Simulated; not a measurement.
input.yaml

```yaml
crystal:
  periodic: [false, false, false]
  atoms:
    - { symbol: B, position_ang: [0.0, 0.0, 0.0] }
    - { symbol: Cl, position_ang: [0.0, 0.0, 2.21] }
    - { symbol: H, position_ang: [1.0305, 0.0, -0.595] }
    - { symbol: F, position_ang: [-1.1431, 0.0, -0.66] }
    - { symbol: "N", position_ang: [0.0773, -1.7539, 0.5833] }
    - { symbol: H, position_ang: [-0.441, -2.5119, 0.0539] }
    - { symbol: H, position_ang: [0.64, -2.0009, 1.4471] }
    - { symbol: H, position_ang: [0.0556, -1.2621, 1.6502] }
basis:
  gaussian: { orbitals: def2-SVP }
hamiltonian:
  xc: pbe0
  dispersion: d4
relax:
  f_tol: 0.15
  max_steps: 25
  restrain:
    - { distance: [0, 4], at: 2.75, k: 30.0 }
    - { distance: [7, 1], at: 2.57, k: 30.0 }
    - { distance: [0, 1], at: 1.86, k: 30.0 }
    - { distance: [7, 4], at: 1.06, k: 30.0 }
```

Run as:

```bash
$ dft run input.yaml --threads 1 --pin off --max-ram 2048MiB --backend cpu --events-out ev --progress --plain --runs-dir out
```

Hardware: 1 thread of Arm Neoverse V2, on a shared host.

**Question.** Roughly how long does this run take, and how much memory?

**Answer.** 33 s, with a peak of 0.15 GiB, for 12 ionic steps.
